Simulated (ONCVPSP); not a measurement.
plutonium (Pu): one change to an ONCV potential, before and after

* Element: plutonium (Pu)
* Generator: ONCVPSP 4.0.1
* Type: optimised norm-conserving Vanderbilt (ONCV)
* Functional: PBE
* Relativity: scalar-relativistic
* Frozen core: [Xe] 4f14 5d10
* Valence charge: 16
* Reference configuration: 5f6 6s2 6p6 6d1 7s1
* Partial waves: 6s+7s: rc 2.05 bohr, ncon 3, nbas 7, qcut 5.8 1/bohr, 2 projectors; 6p: rc 2.65 bohr, ncon 3, nbas 7, qcut 4 1/bohr, 1 projector; 6d: rc 4.00 bohr, ncon 4, nbas 8, qcut 4.8 1/bohr, 2 projectors, debl 1.8 Ha; 5f: rc 1.25 bohr, ncon 4, nbas 8, qcut 9.5 1/bohr, 2 projectors, debl 1.1 Ha
* Local potential: polynomial inside 1.10 bohr (lpopt 5, dvloc0 6 Ha)
* Core correction: Teter function, fcfact 2.5, rcfact 1.8

All-electron outer shells of the reference configuration (PBE, scalar-relativistic, ld1.x):

```csv
shell,level (eV),outermost node (bohr),outermost maximum (bohr)
5d,-105.55,0.41,0.76
6s,-48.51,0.75,1.29
6p,-21.92,0.85,1.56
7s,-3.69,1.70,3.51
5f,-1.53,0.42,0.99
6d,-1.11,1.03,2.51
```

Change: core correction Teter function, fcfact 7.4, rcfact 1.8.

Cutoffs: the cutoffs (Ha) at which the residual kinetic energy of the hardest occupied pseudo-wave falls to 1 and 0.1 mHa per electron; they do not see the model core or the augmentation charge, which bear on the density cutoff. Errors are all-electron minus pseudo energies relative to the spin-unpolarised reference configuration.

Question: How do hardness, ghosts and transferability respond?

Answer: The potential gets neither clearly harder nor softer (92 Ha and 168 Ha → 92 Ha and 168 Ha); both files keep a bound ghost (p, s); of the 3 tests that both files solve, the error grows in 3 and shrinks in 0 by more than 15 % and 0.3 meV (median size 11.9 → 20.6 meV). A model core, the more so a compact one, raises the density cutoff, which this test does not measure.

```csv
quantity,base,changed
"cutoff, loose",92 Ha,92 Ha
"cutoff, tight",168 Ha,168 Ha
bound ghosts,"s, p","s, p"
GHOST(+) flags under 300 eV,d at 109.1 eV,d at 109.1 eV
tests with a reliable result,3 of 4,3 of 4
"error for 5f6 6s2 6p6 6d0 7s2, meV [ΔE -2.56 eV]",-2.4,-5.7
"error for 5f6 6s2 6p6 6d0 7s1, meV [ΔE 3.77 eV]",-12,-21
"error for 5f5 6s2 6p6 6d1 7s2, meV [ΔE -0.73 eV]",-48,-63
s: phases at 2.09 bohr within 0.05 rad from the reference energy up to (Ha; the scan ends near 5),to the end of the scan,to the end of the scan
p: phases at 2.70 bohr within 0.05 rad from the reference energy up to (Ha; the scan ends near 5),0.7,0.7
d: phases at 4.05 bohr within 0.05 rad from the reference energy up to (Ha; the scan ends near 5),3.8,3.8
f: phases at 1.27 bohr within 0.05 rad from the reference energy up to (Ha; the scan ends near 5),to the end of the scan,to the end of the scan
"rms error of d²Exc/dni dnj with the model core, mHa",1.86,4.16
```

 A true bound ghost makes a file unfit for plane-wave use even where its test errors are small: the radial tests pick states by their node count and pass the ghost by.

The phases are scanned on a grid, which can step over a narrow ghost, so a range of agreement may be shorter than given.

Timing: of two timed runs behind this, the shorter took 7.6 s of wall time and the longer 7.8 s, on one thread (processor not recorded).
